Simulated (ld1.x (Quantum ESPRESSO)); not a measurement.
# Pseudopotential generation for Ge: RRKJ, PBE, scalar-relativistic.

```json
{
 "Element": "germanium (Ge)",
 "Generator": "ld1.x (Quantum ESPRESSO) 7.5",
 "Type": "norm-conserving RRKJ (Kleinman–Bylander form)",
 "Functional": "PBE",
 "Relativity": "scalar-relativistic",
 "Frozen core": "[Ar] 3d10",
 "Valence charge": "4",
 "Reference configuration": "4s2 4p2",
 "Partial waves": "4s (bound): rc 1.40 bohr; 4p (bound): rc 2.00 bohr; 4d channel at 0.1 Ry: rc 2.05 bohr",
 "Local potential": "all-electron potential smoothed inside 1.60 bohr (lloc = -1)",
 "Core correction": "a·sin(br)/r model core, default radius (core density twice the valence density)"
}
```

All-electron outer shells of the reference configuration (PBE, scalar-relativistic, ld1.x):

| shell | level (eV) | outermost node (bohr) | outermost maximum (bohr) |
| --- | --- | --- | --- |
| 3p | -115.62 | 0.23 | 0.54 |
| 3d | -29.31 | – | 0.50 |
| 4s | -11.73 | 0.77 | 1.75 |
| 4p | -3.90 | 0.82 | 2.22 |

Does this generation succeed?

No. ld1.x (Quantum ESPRESSO) 7.5 stopped with "compute_chi: n is too large": the Bessel-function wave could not be built (negative determinant in compute_phi), and the routine for χ then failed on it.

Timing: the run behind this lasted 0.72 s of wall time on one thread (processor not recorded).
